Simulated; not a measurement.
Ba2+, 54 electrons, occupied as [Kr] 4d9 5s2 5p6 6s1 (not the ground configuration).

Calculated with a radial shooting solver on a logarithmic mesh with Libxc functionals: scalar-relativistic Kohn-Sham, PBE, spin-polarised, spherical densities, finite nucleus; open shells are filled with parallel spins first (spin-orbit coupling, left out, can overturn this in heavy ions); Fermi nuclear charge, rms radius 4.8378 fm.

Energy parts (eV):
total: -221260.84
kinetic: 233569.95
electron-nucleus: -533984.53
Hartree: 84496.77
exchange-correlation: -5343.03

Orbitals (lengths in bohr, moments of r in powers of bohr; <r^-3> diverges for s and p1/2; r(max) is where P^2 peaks; r(90%) holds 90 % of the orbital's charge):
orbital  occ.  eigenvalue (eV)  <r^-3>   r(max)      <r^2>  r(90%)
1s up       1        -37286.29       -  0.01643  0.0008885  0.0461
1s down     1        -37286.27       -  0.01643  0.0008885  0.0461
2s up       1        -5919.466       -  0.09288    0.01421   0.170
2s down     1        -5919.024       -  0.09288    0.01421   0.170
2p up       3        -5311.406    7025  0.07463    0.01129   0.157
2p down     3        -5311.060    7026  0.07463    0.01129   0.157
3s up       1        -1272.577       -   0.2663    0.09735   0.428
3s down     1        -1272.363       -   0.2663    0.09733   0.428
3p up       3        -1077.649    1383   0.2605    0.09739   0.434
3p down     3        -1077.405    1382   0.2605    0.09737   0.434
3d up       5        -794.6976   190.1   0.2150    0.08378   0.417
3d down     5        -794.3207   190.1   0.2151    0.08377   0.417
4s up       1        -271.3514       -   0.6236     0.5067   0.962
4s down     1        -270.1001       -   0.6234     0.5069   0.962
4p up       3        -208.0448   293.8   0.6514     0.5727    1.03
4p down     3        -206.8035   293.7   0.6513     0.5732    1.03
4d up       5        -115.9019   33.03   0.6899     0.7169    1.18
4d down     4        -114.7142   32.98   0.6900     0.7193    1.18
5s up       1         -52.9727       -    1.433      2.773    2.25
5s down     1         -52.6063       -    1.437      2.778    2.25
5p up       3         -36.7455   45.78    1.605      3.655    2.61
5p down     3         -36.4162   45.72    1.608      3.640    2.60
6s up       1         -14.8284       -    3.423      15.29    5.25
6s down     0         -13.8875       -    3.390      14.73    5.13

The highest occupied level is 6s up at -14.828 eV. Summed over all electrons, <r^2> = 55.35 bohr^2, which gives a Langevin (diamagnetic) susceptibility term of -43.8 x 10^-6 cm^3/mol.

Timing: the run behind this took 0.31 s (wall time) on one thread (processor not recorded).
